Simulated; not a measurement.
The mean radii <r> (bohr) of the occupied orbitals of an atom or ion are listed with their occupations. All-electron calculation, scalar-relativistic Kohn-Sham, r2SCAN, spin-polarised, spherical densities, finite nucleus; meta-GGA in the generalised Kohn-Sham scheme; Fermi nuclear charge, rms radius of each element as measured or else 0.836 A^(1/3) + 0.57 fm. Program: a radial shooting solver on a logarithmic mesh with Libxc functionals.

| orbital | occ. | <r> |
|---|---|---|
| 1s up | 1 | 0.01504 |
| 1s down | 1 | 0.01504 |
| 2s up | 1 | 0.06307 |
| 2s down | 1 | 0.06305 |
| 2p up | 3 | 0.05778 |
| 2p down | 3 | 0.05777 |
| 3s up | 1 | 0.1591 |
| 3s down | 1 | 0.1592 |
| 3p up | 3 | 0.1605 |
| 3p down | 3 | 0.1606 |
| 3d up | 5 | 0.1445 |
| 3d down | 4 | 0.1446 |

Name the element and its charge. Open shells, if any, are filled with parallel spins first.

Answer. Z = 86, radon, charge +59: Rn59+ in [Ar] 3d9. The 1s radius gives Z: for a bare nucleus <r> = (2 gamma + 1)/(2Z) with gamma = sqrt(1 - (Z/c)^2), 0.01487 bohr for Z = 86, and screening makes it slightly larger (0.01504 here). The occupations add up to 27, and the charge is Z minus that.

Run time: the run behind this took 0.21 s on one thread (processor not recorded).
